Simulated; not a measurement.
## Which method gave which barrier?

Saddle point of CH$_{7}$NO$_{2}$Si, singlet (CH₇NO₂Si ([CH3][NH][SiH]([OH])[OH]) → SiH₂O₂ ([OH][Si][OH]) + CH₅N ([CH3][NH2]) (still joined by a long Si–N bond); bonds formed: N2–H4; bonds broken: Si1–H4; bonds weakened to dative contacts: Si1–N2), PBE0-D4/def2-TZVP structure:

Si1  (-0.991, 0.957, 0.026)
N2  (-0.059, -0.568, -0.576)
C3  (0.484, -1.547, 0.345)
H4  (-1.453, -0.503, -0.467)
O5  (-0.660, 2.041, -1.180)
O6  (-0.271, 1.398, 1.447)
H7  (0.320, -0.606, -1.516)
H8  (-0.139, -1.557, 1.246)
H9  (1.502, -1.299, 0.660)
H10  (0.483, -2.553, -0.084)
H11  (0.255, 2.305, -1.313)
H12  (0.528, 1.931, 1.413)
(Å)

Basis: def2-TZVPP, with def2-QZVPP for the basis limit; cores frozen in the correlated methods. Extrapolation: Hartree–Fock as exp(−7.88 √X), correlation as X^−2.97. Four methods, as single points on the PBE0-D4 structures, gave these electronic barriers from the start structure: 263.5, 307.0, 326.8, 403.8 kJ/mol.

Q: The methods were, in alphabetical order, HF, MP2, PBE0-D4, SPW92. Which gave which? (A judgement: the text doesn't fix the answer.)

A: By the calculation: SPW92 263.5; PBE0-D4 307.0; MP2 326.8; HF 403.8 kJ/mol. For comparison, CCSD(T) at an estimated basis limit (MP2 extrapolated from triple and quadruple zeta, plus CCSD(T) − MP2 in triple zeta) gives 323.5 kJ/mol.

No T1 diagnostic of these runs exceeds 0.014. The restricted Hartree–Fock reference is unstable towards an unrestricted one at one or more of these structures.

Losses and insertions of silylenes and their heavier kin drive the gas-phase chemistry of silicon and germanium vapour deposition.

Labels in which every atom is bracketed show which atoms are joined, not bond orders.

For scale, one of the runs: CCSD(T)/def2-TZVPP, 264 basis functions, launched by `dft run in.yaml --threads 8 --pin off --events-out ev --progress --plain --max-ram 19148MiB`. Hardware: 8 CPU threads of an Arm Neoverse V1, shared host. Wall time 110 s; peak host memory 6.7 GiB.
